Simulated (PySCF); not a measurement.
All values below come from PySCF with PBE-D3(BJ)/def2-TZVP // BP86-D3(BJ)/def2-SVP. Gas-phase values, no solvent. One relaxed conformer stands for a flexible species; it need not be the lowest. 

Reference species: [Ti(OCH3)4] (neutral, multiplicity 1).

```
Property    Result
--------  --------
HOMO      -6.14 eV
LUMO      -1.74 eV
```

Changed species: [Cr(=O)2(OCH3)2] (M = Cr, dioxo; the reference has M = Ti).

Problem. Give the shifts of the HOMO and LUMO.

Solution. the HOMO decreases by 1.04 eV, to -7.18 eV; the LUMO falls by 2.47 eV, to -4.21 eV.
